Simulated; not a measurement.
The numbers below are computed, except where a source is named.
The californium anion Cf- inside a hard spherical wall (all orbitals vanish at R), configuration held at [Rn] 5f11 7s2 and not refilled when levels cross. Level of theory: scalar-relativistic Kohn-Sham, PBEsol, spin-polarised, spherical densities, point nucleus; open shells are filled with parallel spins first (spin-orbit coupling, left out, can overturn this in heavy ions) (a radial shooting solver on a logarithmic mesh with Libxc functionals). Eigenvalues in eV for spin up, with the zero of energy where the potential of the charges vanishes at infinity; a dash marks a level that is unbound or too diffuse for the functional's potential to be trusted. A positive occupied level is held by the wall or, in an anion where self-interaction has pushed it up, behind a barrier. The pressure on the wall is -dE/dV.

R (bohr)  E (hartree)  kinetic (hartree)    e(6s)    e(6p)   e(7s)   e(5f)  e(7p, empty)  e(6d, empty)  pressure (GPa)
15        -32938.0476          40004.547  -50.472  -18.503   0.240   1.883             -             -          0.0385
10        -32938.0222          40004.522  -48.127  -16.324   1.439   4.228         3.851         4.763           0.246
8         -32937.9834          40004.658  -46.711  -14.964   2.534   5.624         5.733         6.265            1.23
7         -32937.9352          40004.829  -45.612  -13.917   3.610   6.710         7.585         7.508            3.20
5         -32937.5897          40006.070  -41.421  -10.063   9.460  10.933        17.363        12.664            36.2
4         -32936.8421          40009.006  -36.337   -5.449  19.320  16.296        32.679        19.460             197
2.5       -32927.5136          40044.953   -7.111   26.528  101.33  49.456        139.77        65.906            7250
2         -32909.1629          40109.577   30.409   74.022  219.70  87.859        280.01        131.62           37500
1.5       -32837.1810          40349.377   156.78   235.03  567.03  187.86        671.68        333.47          298000

Timing: 9 timed runs behind this took 0.36 to 4.1 s of wall time each (median 0.42 s), on one thread (processor not recorded).
